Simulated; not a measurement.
Consider the ligand exchange at the Si–N bond: `BN([SiH2][SiH3])[SiH2]Cl` + `CO[SiH](F)S` → `CO[SiH](F)S[SiH2]Cl` + `BN[SiH2][SiH3]`.

Computed with an electronic-structure code on PBE0-D4/def2-TZVP structures; ΔE is electronic, products minus reactants. CCSD(T)/CBS is the MP2 limit (def2-TZVPP, def2-QZVPP) plus CCSD(T) − MP2 in def2-TZVPP, frozen cores. DFT in def2-TZVPP. Each species was taken in one conformer, which may not be the lowest.

| level | ΔE (kJ/mol) |
| --- | --- |
| ωB97M-V | -13.0 |
| SCS-MP2/def2-TZVPP | -9.0 |
| MP2/def2-QZVPP | -13.1 |
| HF/CBS(def2) | -9.3 |

Problem. What does CCSD(T)/CBS give? (Estimate.)

Solution. The program gave: -12.8 kJ/mol. The listed levels differ from it by -0.2, 3.8, -0.3, 3.5 kJ/mol.

Largest T1 diagnostic among the species: 0.013.

From PBE to PBE0 (25 % exact exchange), in def2-TZVPP and without D4, ΔE moves by +3.5 kJ/mol. The D4 term adds +5.4 kJ/mol with B3LYP and +3.2 kJ/mol with PBE0; it sums over pairs of atoms, weighted by their polarisabilities, and B3LYP, whose exchange is more repulsive, gets the larger term.

B3LYP here is the variant with VWN-RPA as its local correlation; programs differ in this.

CCSD(T)/CBS has its own doubt, a few kJ/mol and more with outer-core shells, so smaller differences from it don't rank the levels.

Wall times of runs on species here (10 to 15 atoms): PBE0-D4/def2-TZVPP single point (4 runs), 2.5 to 8.5 s each on 2 to 4 threads, plus one NVIDIA H100 GPU for 2 of the runs; PBE0-D4/def2-TZVP vibrational analysis (2 runs), 2 to 2.4 min each on 4 threads. They ran on various AMD EPYC, Arm Neoverse and Intel Xeon processors. The hosts and some GPUs were shared with other jobs. The program was a development build.
